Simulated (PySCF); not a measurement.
**Computed properties of C3H10O2Si, SMILES C[Si@H](OCC)O**

C3H10O2Si, SMILES C[Si@@H](O)OCC. Geometry optimised at PBE0-D3(BJ)/def2-SVP. The structure was generated by enumeration; whether it is a known compound was not checked. The values are those of a single conformer. All values are computed for the isolated molecule unless a solvent is named; none is compared with measurement here.

**Structure.** All 42 harmonic modes at PBE0-D3(BJ)/def2-SVP (PySCF) are real, so it is a minimum. With heavy atoms numbered as in [CH3:1][CH2:2][O:3][Si@@H:4]([CH3:5])[OH:6], the shortest bond between them is C2–O3 at 1.404 Å and the longest Si4–C5 at 1.856 Å.

**Vibrations.** The strongest infrared lines (harmonic, unscaled, degenerate partners summed) lie at 1193 cm⁻¹ (276 km/mol, O 45 %, C 37 %, H 16 %), 913 cm⁻¹ (268 km/mol, H 65 %, Si 16 %, C 11 %, O 9 %), 2196 cm⁻¹ (170 km/mol, H 97 %). The softest mode is at 32 cm⁻¹ and the zero-point energy is 82.1 kcal/mol.

**Electronic structure.** r2SCAN/def2-TZVP (PySCF) places the frontier levels at -6.67 and 0.66 eV, a gap of 7.33 eV, and gives a dipole moment of 1.30 D and a mean polarisability of 69.6 bohr³. PBE/def2-TZVP (PySCF) at the same geometry gives -6.35 and 0.04 eV, so its gap is 0.94 eV narrower. An orbital gap is neither the optical nor the fundamental gap.

**Excitations.** TDA-B3LYP/def2-SVPD (PySCF) has S1 at 6.91 eV (179 nm, f = 0.002, dark); the most intense of the 6 singlets computed lies at 7.61 eV (f = 0.03). T1 (TDA) is at 6.79 eV, 0.12 eV under S1. TDA-PBE/def2-SVPD (PySCF) puts S1 at 6.11 eV. No vertical singlet excitation falls in the visible range (under 3.1 eV).

**NMR.** GIAO shifts at PBE0/pcSseg-1 (PySCF) (non-relativistic, atoms alike by connectivity averaged): ¹³C from -0.1 to 61.0 ppm against TMS; ¹H from 0.4 to 5.2 ppm against TMS; ²⁹Si at -5.5 ppm against TMS.

**Solvation.** SMD-PBE0/def2-SVP (PySCF) gives -3.8 kcal/mol in water, -5.2 kcal/mol in dichloromethane, -6.5 kcal/mol in 2-propanol (1 M in both phases, gas-phase geometry); of these solvents 2-propanol holds the molecule best.
